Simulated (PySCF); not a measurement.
Structure problem from calculated spectra and properties.

Elements present: C, F and H. Monoisotopic mass: 100.0688 u.

| Item | Value |
| --- | --- |
| Rotational structure | rotational constants A, B, C: 3.307, 2.241, 1.438 GHz [PBE0-D3(BJ)/def2-SVP] |
| UV, first state | lowest singlet excitation: 6.41 eV (193 nm, f = 0.142) [TDDFT wB97X-D/def2-SVPD] |
| Dipole | 1.52 D [wB97X-D/def2-SVPD] |
| Polarisability | 70.6 au [wB97X-D/def2-SVPD] |
| Valence photoelectron | vertical ionisation energy: 9.29 eV [ΔSCF wB97X-D/def2-SVPD] |
| 1H NMR | chemical shifts (computed TMS as zero) by class: 6.99 (1 H), 5.24 (1 H), 1.95 (1 H), 1.71 (1 H), 1.42 (1 H), 1.39 (1 H), 1.18 (3 H) ppm [GIAO B97-2/pcSseg-1] |
| Couplings | largest of the computed one-bond spin–spin couplings (means over like bonds): 13C–1H +245.3, 19F–13C -238.0, 13C–1H +174.9, 13C–1H +173.5, 13C–1H +154.7, 13C–1H +135.3, 13C–1H +134.7, 13C–1H +133.0 (×3) Hz [B3LYP/pcJ-1, spin–dipole term left out for some pairs] |
| 13C NMR | chemical shifts (computed TMS as zero) by class: 124.7 (1 C), 106.6 (1 C), 93.0 (1 C), 32.5 (1 C), 12.9 (1 C), 12.3 (1 C) ppm [GIAO B97-2/pcSseg-1] |
| Triplet | lowest triplet excitation (Tamm–Dancoff): 4.25 eV [TDA wB97X-D/def2-SVPD] |
| NMR, other nuclei | isotropic shieldings of nuclei other than C and H, by class: 376 (1 F) ppm [GIAO B97-2/pcSseg-1] |

Electronic properties: PySCF, gas phase, density fitting. Levels stand in brackets. Isolated species at its PBE0-D3(BJ)/def2-SVP geometry (one conformer only). NMR classes are plain means over equivalent atoms (diastereotopic ones count apart unless rotation or inversion swaps them), as if these changed places fast.

Q: Which formula fits the mass and the elements?

A: C6H9F (calculated 100.0688). No other formula that holds each of these elements comes within 0.0003 u with a fitting electron parity and a possible valence count.

Q: What is the compound? Reason from the data.

A: Numbering: `[CH3:1][CH2:2][C@H:3]([F:4])[C:5]1=[CH:6][CH2:7]1`. Its formula, C6H9F, gives 2 degrees of unsaturation: 1 ring and 1 π bond in the structure found. 6 carbons fall into 6 classes; from least to most shielded: fully substituted alkene carbon [C5] (124.7 ppm), alkene CH carbon [C6] (106.6 ppm), sp3 C–F carbon [C3] (93.0 ppm), chain CH2 carbon [C2] (32.5 ppm), allylic carbon [C7] (12.9 ppm), methyl carbon [C1] (12.3 ppm). Hydrogen classes from least to most shielded: 1 H on an alkene CH carbon, C6 (6.99 ppm), 1 H on an sp3 C–F carbon, C3 (5.24 ppm), 1 H on a chain CH2 carbon, C2 (1.95 ppm), 1 H on a chain CH2 carbon, C2 (1.71 ppm), 1 H on an allylic carbon, C7 (1.42 ppm), 1 H on an allylic carbon, C7 (1.39 ppm), 3 H on a methyl carbon, C1 (1.18 ppm). The other shieldings belong to: 376 ppm, alkyl fluorine [F4]. The couplings run between: +245.3 Hz, alkene CH carbon [C6] and its hydrogen; -238.0 Hz, alkyl fluorine [F4] and sp3 C–F carbon [C3]; +174.9 Hz, allylic carbon [C7] and its hydrogen; +173.5 Hz, allylic carbon [C7] and its hydrogen; +154.7 Hz, sp3 C–F carbon [C3] and its hydrogen; +135.3 Hz, chain CH2 carbon [C2] and its hydrogen; +134.7 Hz, chain CH2 carbon [C2] and its hydrogen; +133.0 Hz, methyl carbon [C1] and its hydrogen (with 2 like pairs). The first electron is taken from the HOMO, whose largest Löwdin shares are 0.30 on the alkene CH carbon, 0.27 on the fully substituted alkene carbon, 0.17 on the allylic carbon and 0.07 on a methylene hydrogen. The optimised geometry has point group C1 and is an asymmetric top. Structure: `CC[C@H](F)C1=CC1`. Computed isomers that give other values at the same levels: `C=C=CC[C@H](C)F` (13C chemical shifts (computed TMS as zero) by class: 220.3 (1 C), 90.2 (1 C), 89.0 (1 C), 77.4 (1 C), 39.1 (1 C), 21.0 (1 C) ppm); `F[C@H]1CC12CCC2` (13C chemical shifts (computed TMS as zero) by class: 75.5 (1 C), 29.9 (1 C), 25.9 (1 C), 21.2 (1 C), 20.0 (1 C), 17.2 (1 C) ppm); `C=C1CC[C@@H]1CF` (13C chemical shifts (computed TMS as zero) by class: 154.1 (1 C), 114.0 (1 C), 86.1 (1 C), 44.7 (1 C), 30.1 (1 C), 23.0 (1 C) ppm). The assignments are read from this structure; whether some other isomer fits the data as well wasn't checked. The mirror image fits equally.

Shape of the structure used: `[CH3:1][CH2:2][C@H:3]([F:4])[C:5]1=[CH:6][CH2:7]1`: C1–C2–C3–F4 -170°, C2–C3–C5–C6 121°.

Wall times with 16 atoms in the input: B97-2/pcSseg-1 NMR shielding (4 runs), 14 to 27 s each; PBE0-D3(BJ)/def2-SVP geometry optimisation, 97 s; B3LYP/pcJ-1 indirect spin-spin coupling, 1.7 min; TDDFT wB97X-D/def2-SVPD, 1.8 min. They ran on one thread of Arm Neoverse V1 or Intel Xeon 6975P-C (where recorded). This isn't a like-for-like benchmark. Some hosts were shared with other jobs.
